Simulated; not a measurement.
C₆H₁₇NW⁻, that is W(NEt)Me4 with one electron more. Charge -1, multiplicity 2. Geometry PBE0-D4/def2-SVP, that of the neutral singlet; atoms count from 1.

```xyz
25

W    -0.235    0.552   -0.473
N     1.152    0.034    0.418
C     2.224   -0.473    1.200
C     1.824   -1.733    1.955
H     3.085   -0.686    0.541
H     2.558    0.304    1.912
H     2.669   -2.107    2.551
H     0.982   -1.528    2.633
H     1.512   -2.522    1.255
C    -1.095   -1.345   -1.163
H    -1.288   -2.074   -0.365
H    -0.445   -1.814   -1.918
H    -2.062   -1.119   -1.649
C     0.183    0.669   -2.565
H     0.853   -0.101   -2.972
H     0.720    1.640   -2.636
H    -0.718    0.722   -3.200
C    -0.851    2.555   -0.027
H    -1.874    2.787   -0.368
H    -0.143    3.185   -0.609
H    -0.759    2.858    1.026
C    -1.846    0.091    0.930
H    -1.845   -0.938    1.313
H    -2.814    0.261    0.426
H    -1.785    0.783    1.785
```

In the def2 sets W takes a core potential; there is no spin–orbit coupling. The highest occupied level of the charge -1 doublet lies above zero (up to 0.58 eV). By energy differences its removal costs 0.85 eV (vertical, to the charge 0 singlet, at PBE0-D4/def2-TZVPD); a positive level beside a positive removal energy at the same level points to self-interaction error.

Question: Estimate the Mulliken populations from the PBE0/def2-TZVPD orbitals of the program.

Answer: 
```json
{"atom": "W1", "charge (e)": "0.76", "spin (α − β)": "1.18", "d electrons": "3.82"}
{"atom": "N2", "charge (e)": "-0.71", "spin (α − β)": "-0.05", "d electrons": "–"}
{"atom": "C3", "charge (e)": "-0.12", "spin (α − β)": "0.00", "d electrons": "–"}
{"atom": "C4", "charge (e)": "-0.63", "spin (α − β)": "0.02", "d electrons": "–"}
{"atom": "H5", "charge (e)": "0.15", "spin (α − β)": "0.00", "d electrons": "–"}
{"atom": "H6", "charge (e)": "0.14", "spin (α − β)": "0.00", "d electrons": "–"}
{"atom": "H7", "charge (e)": "0.21", "spin (α − β)": "-0.01", "d electrons": "–"}
{"atom": "H8", "charge (e)": "0.16", "spin (α − β)": "0.00", "d electrons": "–"}
{"atom": "H9", "charge (e)": "0.16", "spin (α − β)": "0.00", "d electrons": "–"}
{"atom": "C10", "charge (e)": "-1.08", "spin (α − β)": "-0.02", "d electrons": "–"}
{"atom": "H11", "charge (e)": "0.21", "spin (α − β)": "0.00", "d electrons": "–"}
{"atom": "H12", "charge (e)": "0.17", "spin (α − β)": "0.01", "d electrons": "–"}
{"atom": "H13", "charge (e)": "0.33", "spin (α − β)": "0.00", "d electrons": "–"}
{"atom": "C14", "charge (e)": "-0.89", "spin (α − β)": "-0.08", "d electrons": "–"}
{"atom": "H15", "charge (e)": "0.25", "spin (α − β)": "0.00", "d electrons": "–"}
{"atom": "H16", "charge (e)": "0.19", "spin (α − β)": "0.04", "d electrons": "–"}
{"atom": "H17", "charge (e)": "0.27", "spin (α − β)": "-0.02", "d electrons": "–"}
{"atom": "C18", "charge (e)": "-0.90", "spin (α − β)": "-0.09", "d electrons": "–"}
{"atom": "H19", "charge (e)": "0.27", "spin (α − β)": "-0.02", "d electrons": "–"}
{"atom": "H20", "charge (e)": "0.19", "spin (α − β)": "0.04", "d electrons": "–"}
{"atom": "H21", "charge (e)": "0.24", "spin (α − β)": "0.01", "d electrons": "–"}
{"atom": "C22", "charge (e)": "-1.07", "spin (α − β)": "-0.02", "d electrons": "–"}
{"atom": "H23", "charge (e)": "0.22", "spin (α − β)": "0.00", "d electrons": "–"}
{"atom": "H24", "charge (e)": "0.33", "spin (α − β)": "0.00", "d electrons": "–"}
{"atom": "H25", "charge (e)": "0.16", "spin (α − β)": "0.02", "d electrons": "–"}
```
Mulliken values and Mayer orders depend strongly on the basis. With diffuse functions, as here, like atoms can get unlike values, and bond orders can come out too low or too high.

Question: Where does the spin sit?

Answer: Summed by element: W 1.18, N -0.05, C -0.18, H 0.05, of 1 unpaired in all. Largest on single atoms: W1 1.18, C18 -0.09, C14 -0.08.

Question: And the Mayer bond orders between bonded heavy atoms (over 0.3)?

Answer: W1–N2 2.25 (1.73 Å); W1–C10 0.70 (2.19 Å); W1–C14 0.82 (2.14 Å); W1–C18 0.83 (2.14 Å); W1–C22 0.67 (2.19 Å); N2–C3 0.43 (1.42 Å); C3–C4 0.98 (1.52 Å).
